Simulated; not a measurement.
The calcium ion Ca4+, configuration [Ne] 3s2 3p4.

Calculated with a radial shooting solver on a logarithmic mesh with Libxc functionals: non-relativistic Kohn-Sham, BLYP, spin-polarised, spherical densities, point nucleus; open shells are filled with parallel spins first.

Energy parts (eV):
| part | energy |
|---|---|
| total | -18302.125 |
| kinetic | 18286.698 |
| electron-nucleus | -42450.923 |
| Hartree | 6800.812 |
| exchange-correlation | -938.712 |

Orbitals (lengths in bohr, moments of r in powers of bohr):
orbital  occ.  eigenvalue (eV)     <r^2>  <1/r>
1s up       1        -3989.788  0.008037  19.54
1s down     1        -3989.110  0.008035  19.54
2s up       1        -468.3296    0.1589  4.012
2s down     1        -467.7652    0.1587  4.012
2p up       3        -392.7458    0.1329  3.944
2p down     3        -391.9246    0.1328  3.943
3s up       1         -98.1587     1.382  1.274
3s down     1         -94.9112     1.400  1.269
3p up       3         -78.5484     1.555  1.177
3p down     1         -75.4432     1.589  1.169

The highest occupied level is 3p down at -75.443 eV. The density falls to 0.001 e/bohr^3 at r = 2.66 bohr. Spin moment in Bohr magnetons: 2. Virial ratio -V/T = 2.00084.

Time and hardware: the calculation behind this took 0.1 s of wall time on one thread of Arm Neoverse V2. The host was shared with other jobs, which can slow a run.
